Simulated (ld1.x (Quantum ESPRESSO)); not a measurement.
# Tm ultrasoft: all-electron and pseudo phase curves

ld1.x (Quantum ESPRESSO) 7.5 input, shortened:

```
&input
   title='Tm', zed=69., rel=1, dft='BP', iswitch=3,
   config='[Xe] 4f12 5d1 6s2 6p0'
 /
 &inputp
   pseudotype=3, tm=.true., lloc=-1, rcloc=1.55,
   nlcc=.false.,
   which_augfun='PSQ', rmatch_augfun_nc=.true.
 /
8
5S  1  0   2.00   0.00  1.75  2.10  0.0
6S  2  0   2.00   0.00  1.75  2.10  0.0
5P  2  1   6.00   0.00  2.10  2.45  0.0
6P  3  1   0.00   0.00  2.10  2.45  0.0
5D  3  2   1.00   0.00  2.00  2.60  0.0
5D  3  2   0.00   1.50  2.00  2.60  0.0
4F  4  3  12.00   0.00  0.90  1.25  0.0
4F  4  3   0.00  -0.35  0.90  1.25  0.0
 &test
   configts(1)='4f12 5s2 5p6 5d1 6s2 6p0'
 /
```

The phase is arctan(r·u′/u) with u = r·R(r), unwrapped; energies in Ry, scanned from -6 to 5 Ry. A pole is an energy at which the radial function vanishes at the test radius. The pseudo phase is shifted by a multiple of π to meet the all-electron one at the reference energy, and phase errors are pseudo minus all-electron; the curves can meet again beyond the range given. Levels narrower than the energy grid can be missing from the lists of poles.

**Question.** For each channel, where are the poles, and over which energies does the pseudopotential scatter like the atom?

**Answer.**

```tsv
channel	radius (bohr)	reference energy (Ry)	poles, all-electron	poles, pseudo	unbroken range about the reference energy with phases within 0.05 rad	phase error 1 Ry above the reference energy (rad)
s	2.85	-0.34	-4.21, 2.25	-4.21, 2.25	the whole range	+0.000
p	2.85	-0.10	-2.12, 3.70	-3.97, -2.12, 2.92	-3.7 to 0.7	-0.102
d	2.85	-0.15	0.59	0.59	below 2.7	-0.000
f	2.85	-0.71	-0.69, 3.60	-0.69, 3.60	the whole range	-0.000
```

The ghost test of this file was not conclusive. Its overlap operator is not positive definite in a basis up to 400 Ry (lowest eigenvalue p -0.29, d -0.32), so the file is unfit for use: the generalised eigenproblem breaks down once the basis is large enough, and its test numbers describe a broken file.

Phases in the p channel:

```tsv
E (Ry)	all-electron	pseudo
-6.00	1.417	4.562
-5.48	1.408	4.555
-4.96	1.397	4.548
-4.44	1.384	4.547
-3.92	1.366	1.146
-3.40	1.338	1.315
-2.88	1.278	1.262
-2.36	0.253	0.219
-1.84	-1.718	-1.722
-1.32	-1.808	-1.812
-0.80	-1.886	-1.888
-0.28	-2.002	-2.002
0.24	-2.253	-2.256
0.76	-3.005	-3.076
1.28	-4.034	-4.135
1.80	-4.405	-4.479
2.32	-4.553	-4.619
2.84	-4.632	-4.702
3.36	-4.685	-4.767
3.88	-4.726	-4.831
4.40	-4.762	-4.911
4.92	-4.798	-5.045
```

The run behind this took 1.6 s of wall time on one thread (processor not recorded).
